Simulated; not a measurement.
Consider the formal exchange of groups at the Si–C bond: `CC[SiH2]CS` + `[SbH3]` → `SC[SiH2][SbH2]` + `CC`.

Isolated molecules relaxed with PBE0-D4/def2-TZVP; ΔE leaves out vibrations. CCSD(T)/CBS is the MP2 limit (def2-TZVPP, def2-QZVPP) plus CCSD(T) − MP2 in def2-TZVPP, frozen cores. This one scheme is used for every species. Functionals use def2-TZVPP. Elements past krypton have def2 core potentials. For Sb outer-core shells are correlated without core-valence functions, which leaves a few kJ/mol of doubt a bond. Each species was taken in one conformer, which may not be the lowest.

```tsv
level	ΔE (kJ/mol)
r2SCAN-D4	-46.7
PBE0-D4	-49.7
r2SCAN	-47.8
SCS-MP2/def2-TZVPP	-43.5
```

(1) What does CCSD(T)/CBS give? (Estimate.)

Largest T1 diagnostic among the species: 0.014.

Results:

(1) Computed: -47.9 kJ/mol. The listed levels differ from it by 1.2, -1.8, 0.1, 4.4 kJ/mol.

The D4 term adds +3.9 kJ/mol with B3LYP and +2.4 kJ/mol with PBE0; it sums over pairs of atoms, weighted by their polarisabilities, and B3LYP, whose exchange is more repulsive, gets the larger term.

B3LYP here is the variant with VWN-RPA as its local correlation; programs differ in this.

CCSD(T)/CBS has its own doubt, a few kJ/mol and more with outer-core shells, so smaller differences from it don't rank the levels.

Wall-clock times of runs on species here (4 to 15 atoms): PBE0-D4/def2-TZVPP single point (4 runs), 0.35 to 4.1 s each on 2 to 4 threads, plus one NVIDIA H100 GPU for one of the runs; CCSD(T)/def2-QZVPP single point (2 runs), 8.5 s to 4.8 min each on 2 threads. They ran on AMD EPYC 7R13 or Arm Neoverse V1 (where recorded). Some hosts and some GPUs were shared with other jobs. The program was a development build.
